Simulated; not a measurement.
Tc IV, configuration [Kr] 4d(3/2: 3, 5/2: 0) 5s1 (not the ground configuration).

Calculated with a radial shooting solver on a logarithmic mesh with Libxc functionals: Dirac Kohn-Sham, PBE, spin-unpolarised, spherical densities, finite nucleus; Fermi nuclear charge, rms radius 4.4112 fm.

Energy parts (hartree):
part                        energy
total                  -4284.02636
kinetic                 4450.20321
electron-nucleus      -10300.60103
Hartree                 1693.70981
exchange-correlation    -127.33834

Orbitals (lengths in bohr, moments of r in powers of bohr; <r^-3> diverges for s and p1/2):
\begin{tabular}{lrrrr}
orbital & occ. & eigenvalue (hartree) & <r^-3> & <r^4> \\ \hline
1s1/2 & 2 & -767.8252 & - & 6.520e-06 \\
2s1/2 & 2 & -110.6746 & - & 0.001196 \\
2p1/2 & 2 & -102.1588 & - & 0.0007910 \\
2p3/2 & 4 & -97.81339 & 2593 & 0.0008905 \\
3s1/2 & 2 & -20.37355 & - & 0.06028 \\
3p1/2 & 2 & -17.10146 & - & 0.06180 \\
3p3/2 & 4 & -16.37433 & 440.0 & 0.06815 \\
3d3/2 & 4 & -10.58859 & 65.02 & 0.06869 \\
3d5/2 & 6 & -10.44874 & 61.84 & 0.07088 \\
4s1/2 & 2 & -3.97451 & - & 2.278 \\
4p1/2 & 2 & -3.00378 & - & 3.256 \\
4p3/2 & 4 & -2.89058 & 68.74 & 3.577 \\
4d3/2 & 3 & -1.42892 & 6.507 & 10.96 \\
4d5/2 & 0 & -1.41524 & 6.170 & 11.29 \\
5s1/2 & 1 & -1.08486 & - & 76.17 \\
\end{tabular}

The highest occupied level is 5s1/2 at -29.521 eV. The configuration is held as typed, so some empty levels lie below it. The electron density at the nucleus is 1.002e+05 e/bohr^3. Summed over all electrons, <r^2> = 30.00 bohr^2, which gives a Langevin (diamagnetic) susceptibility term of -23.8 x 10^-6 cm^3/mol.

Run time: the run behind this took 0.17 s of wall time on one thread (processor not recorded).
